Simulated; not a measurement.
Values are calculated unless marked as measured or tabulated.
Question: All-electron atom: Th XIV in [Xe] 4f14 5d9 (the NIST ground configuration). Code: a radial shooting solver on a logarithmic mesh with Libxc functionals. Model: non-relativistic Kohn-Sham, PBE, spin-polarised, spherical densities, point nucleus; open shells are filled with parallel spins first (spin-orbit coupling, left out, can overturn this in heavy ions); relativity is left out, which matters for an element this heavy. Some entries of the table are withheld. Estimate them.

orbital  occ.  eigenvalue (hartree)  r(max) (bohr)
1s up       1             -3533.869        0.01116
1s down     1             -3533.869        0.01116
2s up       1             -615.8523        0.06041
2s down     1             -615.8437        0.06041
2p up       3             -595.5704        0.04676
2p down     3             -595.5637        0.04676
3s up       1             -159.2901         0.1635
3s down     1             -159.2862         0.1635
3p up       3             -149.4277         0.1533
3p down     3             -149.4240         0.1533
3d up       5             -131.0105         0.1196
3d down     5             -131.0047         0.1196
4s up       1             -44.93249         0.3577
4s down     1             -44.92673         0.3577
4p up       3             -40.42321         0.3546
4p down     3             -40.41689         0.3546
4d up       5             -32.03308         0.3425
4d down     5             -32.02528         0.3426
4f up       7             -20.45779         0.2925
4f down     7             -20.44940         0.2925
5s up       1             -15.12246         0.7389
5s down     1             -15.08350         0.7386
5p up       3             -13.38259            (1)
5p down     3             -13.34318            (2)
5d up       5                   (3)            (4)
5d down     4                   (5)            (6)

Answer: 
(1) 5p up r(max) (bohr): 0.7621
(2) 5p down r(max) (bohr): 0.7618
(3) 5d up eigenvalue (hartree): -10.32859
(4) 5d up r(max) (bohr): 0.8186
(5) 5d down eigenvalue (hartree): -10.28940
(6) 5d down r(max) (bohr): 0.8184

Timing: the calculation behind this took 0.2 s on one thread (processor not recorded).
